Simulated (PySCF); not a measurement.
Changes within a family of molecules, several properties at once.

PySCF, CAM-B3LYP/def2-SVPD, density fitting, gas phase; each molecule at its own PBE0-D3(BJ)/def2-SVP geometry, one conformer. Singlet excitations by full TDDFT with frozen cores, triplets by Tamm–Dancoff TDDFT and ionisation energies by ΔSCF, from the lowest of the holes tried. 

Torsions of the conformers computed, which needn't be the lowest (atom-mapped SMILES):
- `[N:1]#[C:2][CH2:3][C:4](=[O:5])[O:6][SiH3:7]`: C2–C3–C4–O5 -156°, C3–C4–O6–Si7 179°
- `[O:1]=[C:2]([CH2:3][C:4]([Cl:5])([Cl:6])[Cl:7])[O:8][SiH3:9]`: O1–C2–C3–C4 149°, C2–C3–C4–Cl5 -52°, O1–C2–O8–Si9 -3°
- `[CH3:1][C:2]#[C:3][CH2:4][C:5](=[O:6])[O:7][SiH3:8]`: C3–C4–C5–O6 142°, C4–C5–O7–Si8 180°
- `[CH3:1][S@@:2](=[O:3])[CH2:4][C:5](=[O:6])[O:7][SiH3:8]`: C1–S2–C4–C5 78°, S2–C4–C5–O6 -48°, C4–C5–O7–Si8 -179°
- `[O:1]=[C:2]([CH2:3][C:4]([F:5])([F:6])[F:7])[O:8][SiH3:9]`: O1–C2–C3–C4 -145°, C2–C3–C4–F5 51°, O1–C2–O8–Si9 1°
- `[CH3:1][C:2]([CH3:3])([CH3:4])[CH2:5][C:6](=[O:7])[O:8][SiH3:9]`: C1–C2–C5–C6 55°, C2–C5–C6–O7 78°, C5–C6–O8–Si9 176°
- `[O:1]=[C:2]([CH2:3][CH2:4][SiH3:5])[O:6][SiH3:7]`: O1–C2–C3–C4 13°, C2–C3–C4–Si5 -54°, O1–C2–O6–Si7 2°
- `[O:1]=[C:2]([CH2:3][CH2:4][F:5])[O:6][SiH3:7]`: O1–C2–C3–C4 0°, C2–C3–C4–F5 180°, O1–C2–O6–Si7 0°
- `[O:1]=[C:2]([CH2:3][B:4]([F:5])[F:6])[O:7][SiH3:8]`: O1–C2–C3–B4 -98°, C2–C3–B4–F5 -27°, O1–C2–O7–Si8 3°
- `[CH3:1][Si:2]([CH3:3])([CH3:4])[O:5][CH2:6][C:7](=[O:8])[O:9][SiH3:10]`: C1–Si2–O5–C6 -167°, Si2–O5–C6–C7 85°, O5–C6–C7–O8 -169°, C6–C7–O9–Si10 180°
- `[CH2:1]=[CH:2][CH2:3][CH2:4][C:5](=[O:6])[O:7][SiH3:8]`: C1–C2–C3–C4 103°, C2–C3–C4–C5 -73°, C3–C4–C5–O6 -23°, C4–C5–O7–Si8 179°

The conformers of `COB(CC(=O)O[SiH3])OC` aren't listed.

Reference: `N#CCC(=O)O[SiH3]`, with HOMO energy -10.36 eV, LUMO energy 0.32 eV, lowest singlet excitation 5.88 eV, lowest triplet excitation 5.40 eV, mean polarisability 70.5 au and vertical ionisation energy 11.22 eV.

Changes against it:

```csv
molecule,Δ HOMO energy (eV),Δ LUMO energy (eV),Δ lowest singlet excitation (eV),Δ lowest triplet excitation (eV),Δ mean polarisability (au),Δ vertical ionisation energy (eV)
O=C(CC(F)(F)F)O[SiH3],+0.02,+0.15,-0.03,-0.04,0.0,-0.02
CC(C)(C)CC(=O)O[SiH3],+0.76,+0.56,-0.14,-0.14,+34.2,-0.94
O=C(CC[SiH3])O[SiH3],+0.57,+0.46,+0.07,+0.06,+25.6,-0.75
O=C(CCF)O[SiH3],+0.23,+0.43,+0.05,+0.03,-0.8,-0.25
O=C(CB(F)F)O[SiH3],+0.31,+0.24,+0.05,+0.05,-1.8,-0.32
C[Si](C)(C)OCC(=O)O[SiH3],+1.20,+0.47,-0.13,-0.12,+48.7,-1.43
COB(CC(=O)O[SiH3])OC,+0.76,+0.40,0.00,0.00,+30.7,-0.90
C=CCCC(=O)O[SiH3],+1.52,+0.54,+0.03,-1.05,+21.4,-1.50
```

Rows whose labels were lost:

```tsv
row	Δ HOMO energy (eV)	Δ LUMO energy (eV)	Δ lowest singlet excitation (eV)	Δ lowest triplet excitation (eV)	Δ mean polarisability (au)	Δ vertical ionisation energy (eV)
P	+1.58	+0.48	-0.10	-0.14	+21.1	-1.60
Q	+2.01	-0.17	-0.45	-0.44	+24.4	-2.11
R	+0.21	-0.26	-0.06	-0.07	+37.6	-0.34
```

Problem. Which row belongs to which of `O=C(CC(Cl)(Cl)Cl)O[SiH3]`, `CC#CCC(=O)O[SiH3]` and `C[S@@](=O)CC(=O)O[SiH3]`?

Solution. P = `CC#CCC(=O)O[SiH3]`, Q = `C[S@@](=O)CC(=O)O[SiH3]` and R = `O=C(CC(Cl)(Cl)Cl)O[SiH3]`. P and Q are told apart most clearly by the LUMO energy (+0.48 against -0.17 eV); P and R are told apart most clearly by the mean polarisability (+21.1 against +37.6 au); Q and R are told apart most clearly by the HOMO energy (+2.01 against +0.21 eV).

Problem. Which row has the smallest HOMO–LUMO gap and which the largest, and does the HOMO or the LUMO shift more there?

Solution. Smallest, counted from the reference: Q, -2.18 eV (HOMO +2.01, LUMO -0.17), the larger shift being that of the HOMO. Largest: `O=C(CCF)O[SiH3]`, +0.20 eV (HOMO +0.23, LUMO +0.43), the larger shift being that of the LUMO.

Problem. Fit a straight line for the change of the LUMO energy against that of the vertical ionisation energy over the labelled rows, and test it on P, Q and R.

Solution. Over the 8 labelled rows the slope is -0.204 eV/eV, the intercept +0.25 eV, r = -0.77 and the standard error 0.097 eV. P: predicted +0.58, computed +0.48 eV; Q: predicted +0.68, computed -0.17 eV; R: predicted +0.32, computed -0.26 eV. The mean miss is 0.51 eV, against 0.44 eV for guessing the labelled rows' mean: the line is of no use for them.

Cost: 12 timed runs behind this (TDDFT CAM-B3LYP/def2-SVPD; inputs of 12 to 24 atoms) needed 2.9 to 23 min of wall time each (median 4.8 min), on one thread of various Arm Neoverse processors. The hosts were shared, so the times are rough.
